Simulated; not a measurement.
Reactions of CH$_{5}$FSSn (`FC[S][SnH3]`).

Program: an electronic-structure code. Geometries: PBE0-D4/def2-TZVP. ΔE: electronic, gas phase. CCSD(T)/CBS adds triple-zeta CCSD(T) − MP2 to the extrapolated MP2 energy (def2 sets, frozen cores). This one scheme is used for every species. DFT in def2-TZVPP. def2 core potentials past Kr. For Br, I, Sn outer-core shells are correlated without core-valence functions, which leaves a few kJ/mol of doubt a bond. Scalar relativity is left out up to krypton. Each species was taken in one conformer, which may not be the lowest. Close contacts that the SMILES don't draw, and that count in the energies: F···B 1.84 Å in `B[SiH2][SiH2]CF`.

```csv
reaction,HF/CBS(def2) (kcal/mol),r2SCAN-D4 (kcal/mol),B2PLYP (kcal/mol),CCSD(T)/CBS(def2) (kcal/mol)
`FC[S][SnH3]` + HBr → `[Br][SnH3]` + `FCS`,-16.4,-11.5,-12.1,-11.2
`FC[S][SnH3]` + `[SiH3]Cl` → `Cl[SiH2][SnH3]` + `FCS`,10.2,7.6,8.3,8.5
`FC[S][SnH3]` + `B[SiH2][SiH3]` → `B[SiH2][SiH2]CF` + `[SH][SnH3]`,-1.0,-8.3,-6.8,-7.5
`FC[S][SnH3]` + `C=C(O)O` → `C=C(O)OCF` + `[SH][SnH3]`,-1.6,2.6,2.1,2.9
`FC[S][SnH3]` + `OC(F)(F)F` → `FC(F)(F)[O][SnH3]` + `FCS`,1.9,3.9,3.1,4.0
`FC[S][SnH3]` + HI → `[SnH3][I]` + `FCS`,-17.3,-13.1,-13.5,-13.6
```

Largest T1 diagnostic: 0.014, for `B[SiH2][SiH3]`.

Wall times of runs on species here (2 to 13 atoms): PBE0-D4/def2-TZVPP single point (15 runs), 0.35 to 3.9 s each; PBE0-D4/def2-TZVP vibrational analysis (12 runs), 3.5 s to 2.8 min each. They ran on 2 to 4 threads of various AMD EPYC, Arm Neoverse and Intel Xeon processors (where recorded). Some hosts were shared, and the program was a development build.
